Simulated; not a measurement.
Consider the substitution at a C–O bond: `CCC(=O)OC` + dimethylamine → `CCC(=O)N(C)C` + CH₃OH.

Program: an electronic-structure code. Geometries: PBE0-D4/def2-TZVP. ΔE: electronic, gas phase. CCSD(T)/CBS is the MP2 limit (def2-TZVPP, def2-QZVPP) plus CCSD(T) − MP2 in def2-TZVPP, frozen cores. This one scheme is used for every species. DFT in def2-TZVPP. One conformer a species, not always the lowest.

Question: Is it downhill or uphill in electronic energy at CCSD(T)/CBS, and by how much? (An estimate is asked.)

Answer: The calculation gave: Nearly level: ΔE = +1.6 kJ/mol.

Question: What do these levels give: LDA (SPW92), revPBE-D4, B97M-V, r2SCAN0-D4, CAM-B3LYP-D4, ωB97X-V, ωB97M-V, r2SCANh, CCSD(T)/def2-SVP, SCS-MP2/def2-TZVPP, SCS-MP2/def2-QZVPP, CCSD/CBS(def2)? (Best estimate.)

Answer: Computed: LDA (SPW92) -6.7, revPBE-D4 -3.7, B97M-V 8.3, r2SCAN0-D4 3.4, CAM-B3LYP-D4 4.3, ωB97X-V 6.1, ωB97M-V 5.4, r2SCANh 5.8, CCSD(T)/def2-SVP 10.6, SCS-MP2/def2-TZVPP 4.3, SCS-MP2/def2-QZVPP 2.8, CCSD/CBS(def2) 4.4 kJ/mol.

Largest T1 diagnostic among the species: 0.013.

In def2-TZVPP, CCSD(T) changes the Hartree–Fock value by −19.6 kJ/mol (the triples alone add −2.9 kJ/mol) and MP2 changes it by −25.3 kJ/mol. The D4 term adds −9.1 kJ/mol with B3LYP and −5.4 kJ/mol with PBE0; it sums over pairs of atoms, weighted by their polarisabilities, and B3LYP, whose exchange is more repulsive, gets the larger term.

B3LYP here is the variant with VWN-RPA as its local correlation; programs differ in this.

Wall-clock times of runs on species here (6 to 18 atoms): revPBE-D4/def2-TZVPP single point (4 runs), 1.1 to 6 s each on 2 threads, plus one NVIDIA H100 GPU for one of the runs; CCSD(T)/def2-QZVPP single point, 87 s on 2 threads. The processor was AMD EPYC 7R13 (where recorded). Some hosts and some GPUs were shared, and the program was a development build.
